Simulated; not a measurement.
Polarisability of neutral francium, [Rn] 7s1, at imaginary frequency. Method: scalar-relativistic Kohn-Sham, LB94 model potential, spin-polarised, spherical densities, finite nucleus; open shells are filled with parallel spins first (spin-orbit coupling, left out, can overturn this in heavy ions); Fermi nuclear charge, rms radius 5.6951 fm; computed with a radial shooting solver on a logarithmic mesh with Libxc functionals. Response by self-consistent Sternheimer equations with the Hartree and adiabatic LDA kernel, the relativistic mass of each level held fixed and spin-orbit coupling left out.

w (hartree),alpha1(iw) (bohr^3),alpha2(iw) (bohr^5)
0.00266,189.8,5770
0.0143,184.7,5574
0.0360,161.0,4715
0.0697,116.1,3252
0.118,72.54,1954
0.186,44.75,1119
0.280,29.22,635.8
0.413,19.92,363.7
0.605,13.46,207.8
0.892,8.611,115.2
1.35,5.098,59.63
2.12,2.768,27.60
3.59,1.320,10.80
6.94,0.4847,3.212
17.5,0.1107,0.5491

Static values: alpha1 = 190.0 bohr^3 (28.16 angstrom^3; uncoupled 237.7), alpha2 = 5777 bohr^5, alpha3 = 139200 bohr^7. C6 = 2651, C8 = 368000, triple-dipole C9 = 345600 atomic units. One-pole (London) frequency 4 C6 / (3 alpha1^2) = 0.098 hartree, against 0.180 for minus the highest occupied eigenvalue. Recommended static value: 317.8 bohr^3 (Schwerdtfeger and Nagle, 2023 table).

Timing: the run behind this took 10 s on one thread (processor not recorded).
